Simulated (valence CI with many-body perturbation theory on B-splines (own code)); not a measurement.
Lv LIII: one-electron terms

Calculated by configuration interaction combined with many-body perturbation theory (CI+MBPT): four valence electrons over a frozen Dirac-Fock core [Kr] 4d10 4f14, radial functions for each j: 11 s, 11 p, 9 d, 7 f, 5 g, 2 h, 1 i, with the one-electron correlation potential Σ1, the two-electron term Σ2, the three-electron term Σ3, Breit, model QED; selected CI, second order for the rest (own B-spline code, finite nucleus).

The last digits are not significant, and no measured levels were compared; by estimate large intervals hold to a few tenths of a per cent, small ones and those within an open d or f shell to about a per cent. The list stops below the first excitations out of the core. Only levels of the ground parity were solved; by the run's estimate the other parity begins above the list, which can be wrong where configurations are misplaced. The start configuration was taken from a lighter ion of the sequence.

These are the spectroscopic orbitals of the CI (the correlating ones are not listed), shaped by the core and the other valence electrons. h is the expectation value of the core's Dirac-Fock operator, without the valence repulsion; Σ1 is computed up to l = 3 at one energy for each symmetry, that of its lowest orbital but kept below the first core excitation, so for empty shells it is not the orbital's own correlation shift; Breit and QED include the response of the core.

| Orbital | h (hartree) | Σ1 (cm⁻¹) | Breit (cm⁻¹) | QED (cm⁻¹) | ⟨r⟩ (bohr) |
| --- | --- | --- | --- | --- | --- |
| 5s1/2 | -108.95 | -29787 | 32873 | 21847 | 0.3953 |
| 6s1/2 | -67.691 | -10622 | 15212 | 10360 | 0.6370 |
| 7s1/2 | -46.277 | -5211 | 8194 | 5728 | 0.9353 |
| 8s1/2 | -33.659 | -3012 | 5006 | 3521 | 1.289 |
| 5p1/2 | -104.45 | -31211 | 49757 | 5480 | 0.3964 |
| 6p1/2 | -65.354 | -11134 | 23249 | 2604 | 0.6449 |
| 7p1/2 | -44.92 | -5541 | 12482 | 1463 | 0.9481 |
| 8p1/2 | -32.803 | -3226 | 7699 | 907 | 1.307 |
| 5p3/2 | -91.209 | -20267 | 18706 | 5337 | 0.4574 |
| 6p3/2 | -58.778 | -8240 | 9282 | 2688 | 0.7198 |
| 7p3/2 | -41.141 | -4347 | 6431 | 1559 | 1.037 |
| 8p3/2 | -30.427 | -2616 | 4055 | 986 | 1.411 |
| 5d3/2 | -84.383 | -19342 | 16717 | -499 | 0.4617 |
| 6d3/2 | -55.146 | -8294 | 8535 | -234 | 0.7348 |
| 7d3/2 | -38.984 | -4509 | 5025 | -131 | 1.063 |
| 5d5/2 | -82.2 | -17461 | 11316 | 308 | 0.4757 |
| 6d5/2 | -54.01 | -7616 | 5757 | 177 | 0.7515 |
| 7d5/2 | -38.311 | -4166 | 3484 | 110 | 1.082 |
| 5f5/2 | -73.989 | -16704 | 6763 | -892 | 0.4752 |
| 6f5/2 | -49.73 | -7395 | 3653 | -472 | 0.7643 |
| 5f7/2 | -73.352 | -15717 | 3821 | -469 | 0.4805 |
| 6f7/2 | -49.384 | -6920 | 1955 | -244 | 0.7706 |
| 5g7/2 | -65.57 |  | 2214 | -288 | 0.4621 |
| 5g9/2 | -65.436 |  | 552 | -147 | 0.4642 |

Among the shells of the start configuration 5s2 5p2, Σ1 is largest in size for 5p1/2, where it is 0.14 % of h.

Lowest root of each symmetry, sizes in configuration state functions:

| J | Parity | Roots | Reference | Variational | Second order | Change by selected CI (cm⁻¹) | Change by second order (cm⁻¹) |
| --- | --- | --- | --- | --- | --- | --- | --- |
| 0 | even | 1 | 33 | 1924 | 28624 | -8989 | -4 |
| 1 | even | 1 | 65 | 7186 | 62324 | -7568 | -7 |
| 2 | even | 1 | 95 | 8973 | 134494 | -8060 | -11 |

Run time: the calculation behind this took 57 s of wall time on one thread of Intel Xeon 6975P-C (Granite Rapids). The host was shared with other jobs.
